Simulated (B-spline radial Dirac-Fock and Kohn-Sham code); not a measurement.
Calculated with a B-spline atomic structure program, using Dirac-Fock (average of configuration) total-energy differences with a finite nucleus, the Breit interaction including its frequency dependence, and self-energy and vacuum-polarisation corrections. Free neutral atoms.

Problem. Order these X-ray lines by photon energy, lowest first.
A. Np Mβ
B. Er Lα2
C. Pr Lα2
D. Cd Lγ5
E. Ho Lβ1
F. Gd Lγ1

Solution. A (3436.5 eV), D (3612.0 eV), C (5013.5 eV), B (6905.7 eV), E (7527.3 eV), F (7778.7 eV).
